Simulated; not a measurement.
`CO[SiH](F)[SiH3]` + silanol → `F[SiH]([SiH3])O[SiH3]` + CH₃OH at 700 K and 1 bar (ligand exchange at the Si–O bond).

Gas-phase electronic energies from the program, PBE0-D4/def2-TZVP geometries. CBS: MP2 limit from def2 TZ/QZ plus the TZ coupled-cluster correction, frozen cores. This one scheme is used for every species. Each species was taken in one conformer, which may not be the lowest.

```tsv
species	CCSD(T)/CBS energy (Eh)	H − E (kJ/mol)	S (J/(mol·K))
`CO[SiH](F)[SiH3]`	-795.47815	298.8	517.6
`O[SiH3]`	-366.69042	144.6	321.7
`F[SiH]([SiH3])O[SiH3]`	-1046.55730	273.9	559.2
CH₃OH	-115.61712	170.8	288.5
```

H − E and S are ideal-gas, rigid-rotor, harmonic terms from PBE0-D4/def2-TZVP, for one conformer and one mirror image of each species. 1 Eh = 2625.50 kJ/mol, R = 8.31446 J/(mol·K).

Q: By hand: ΔE, ΔH, ΔS and ΔG.

A: ΔE = (-1046.55730) + (-115.61712) − (-795.47815) − (-366.69042) = -0.00585 Eh = -15.4 kJ/mol. Δ(H − E) = 273.9 + 170.8 − 298.8 − 144.6 = 1.3, so ΔH = -14.1 kJ/mol. ΔS = 559.2 + 288.5 − 517.6 − 321.7 = 8.4 J/(mol·K). ΔG = -14.1 − 700 × (8.4)/1000 = -20.0 kJ/mol.

Q: By hand: the equilibrium constant, and the temperature at which ΔG would vanish if ΔH and ΔS stayed fixed.

A: log₁₀ K = −ΔG/(RT ln 10) = 1.5. ΔH and −TΔS have one sign here, so there is no such temperature.

TΔS isn't small against ΔH here. A doubt of 5 kJ/mol in ΔE shifts log₁₀ K by 0.4 here. Other conformers and mirror images would add mixing entropy, several J/(mol·K) or more a flexible species. Modes under 60 cm⁻¹, often nearly free rotors, make the harmonic entropy too high. These are equilibria of isolated gas molecules and say nothing of rates. Largest T1 diagnostic: 0.013 (customary marks: 0.02 for closed shells, 0.045 for open ones).

ΔS is within the doubt of such terms, so its sign, and with it that verdict, could turn.

Wall times of runs on species here (6 to 12 atoms): PBE0-D4/def2-TZVP relaxation (4 runs), 6 to 78 s each; PBE0-D4/def2-TZVP vibrational analysis (4 runs), 22 s to 3.5 min each. They ran on 2 to 4 threads of Arm Neoverse V1 (where recorded). Some hosts were shared, so the times are rough. The program was a development build.
